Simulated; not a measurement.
Reactions of `OCBBr`.

Calculated with an electronic-structure code (gas phase, PBE0-D4/def2-TZVP geometries, no zero-point term in ΔE). CCSD(T)/CBS is the MP2 limit (def2-TZVPP, def2-QZVPP) plus CCSD(T) − MP2 in def2-TZVPP, frozen cores. This one scheme is used for every species. Functionals use def2-TZVPP. B3LYP here is the variant with VWN-RPA as its local correlation; programs differ in this. def2 core potentials past Kr. For Br, Ge, In outer-core shells are correlated without core-valence functions, which leaves a few kJ/mol of doubt a bond. Scalar relativity is left out up to krypton. Each species was taken in one conformer, which may not be the lowest.

| reaction | r2SCAN-D4 (kJ/mol) | ωB97X-V (kJ/mol) | B3LYP-D4 (kJ/mol) | CCSD(T)/CBS(def2) (kJ/mol) |
| --- | --- | --- | --- | --- |
| `OCBBr` + `C[N](C)[In]([F])[SH]` → `OCB(F)Br` + `C[N](C)[InH][SH]` | -82 | -78 | -81 | -74 |
| `OCBBr` + `[F][Al]([F])[SiH3]` → `OCB[SiH3]` + `[F][Al]([F])[Br]` | -24 | -24 | -22 | -24 |
| `OCBBr` + `N#CO` → `N#COCO` + `BBr` | 52 | 48 | 49 | 53 |
| `OCBBr` + `FC([SiH3])Br` → `BrBBr` + `OCC(F)[SiH3]` | -102 | -105 | -100 | -107 |
| `OCBBr` + `CB(O)C=O` → `O=CBBr` + `CB(O)CO` | 33 | 33 | 31 | 33 |
| `OCBBr` + `N[SiH2]N` → `NBBr` + `N[SiH2]CO` | -58 | -59 | -60 | -55 |
| `OCBBr` + `CB[SiH2]Cl` → `Cl[SiH2]BBr` + `CBCO` | 6 | 5 | 5 | 3 |
| `OCBBr` + HCl → `ClBBr` + CH₃OH | -78 | -77 | -78 | -77 |
| `OCBBr` + `[SiH3][O][In]([SH])[O][SiH3]` → `OCBO[SiH3]` + `[SiH3][O][In]([SH])[Br]` | -132 | -135 | -138 | -129 |
| `OCBBr` + `[OH][GeH3]` → `OBCO` + `[GeH3][Br]` | -113 | -115 | -117 | -110 |

Largest T1 diagnostic: 0.015, for `C[N](C)[InH][SH]`.

Wall-clock times of runs on species here (2 to 13 atoms): PBE0-D4/def2-TZVPP single point (31 runs), 0.2 to 9.5 s each on 2 to 4 threads, plus one NVIDIA H100 GPU for 3 of the runs; PBE0-D4/def2-TZVP vibrational analysis (22 runs), 1.5 s to 4.5 min each on 2 to 4 threads. They ran on various AMD EPYC, Arm Neoverse and Intel Xeon processors (where recorded). Some hosts and some GPUs were shared, and the program was a development build.
